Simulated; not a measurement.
Program: an electronic-structure code. Geometries: PBE0-D4/def2-TZVP. ΔE: electronic, gas phase. CBS: MP2 limit from def2 TZ/QZ plus the TZ coupled-cluster correction, frozen cores. DFT in def2-TZVPP. B3LYP here is the variant with VWN-RPA as its local correlation; programs differ in this. For Ge outer-core shells are correlated without core-valence functions, which leaves a few kJ/mol of doubt a bond. Scalar relativity is left out up to krypton. Each species was taken in one conformer, which may not be the lowest.

`C[O][GeH]([F])[SH]` + `O=C1CCCN1` → N-methylpyrrolidone + `[OH][GeH]([F])[SH]`  (substitution at a C–O bond)

```
             level  ΔE (kcal/mol)  difference from CCSD(T)/CBS
           PBE0-D4          -11.0                          0.0
          B3LYP-D4          -10.0                          1.0
           ωB97X-V          -10.0                          1.0
             B3LYP           -9.5                          1.5
SCS-MP2/def2-TZVPP          -11.0                          0.0
CCSD(T)/def2-TZVPP          -10.9                          0.1
    MP2/def2-QZVPP          -12.2                         -1.2
SCS-MP2/def2-QZVPP          -11.1                         -0.1
      HF/CBS(def2)           -8.6                          2.4
     MP2/CBS(def2)          -12.2                         -1.2
       CCSD(T)/CBS          -11.0                            0
```

Largest T1 diagnostic among the species: 0.013.

In def2-TZVPP, CCSD(T) changes the Hartree–Fock value by −2.4 kcal/mol (the triples alone add −0.3 kcal/mol) and MP2 changes it by −3.6 kcal/mol.

CCSD(T)/CBS has its own doubt, a few kJ/mol and more with outer-core shells, so smaller differences from it don't rank the levels.

Wall-clock times of runs on species here (7 to 16 atoms): PBE0-D4/def2-TZVPP single point (4 runs), 3.9 to 7 s each on 2 to 4 threads, plus one NVIDIA H100 GPU for one of the runs; PBE0-D4/def2-TZVP vibrational analysis (3 runs), 2.4 to 3.6 min each on 2 to 4 threads, plus one NVIDIA H100 GPU for one of the runs. They ran on AMD EPYC 7R13 or Arm Neoverse V1. The hosts and some GPUs were shared with other jobs. The program was a development build.
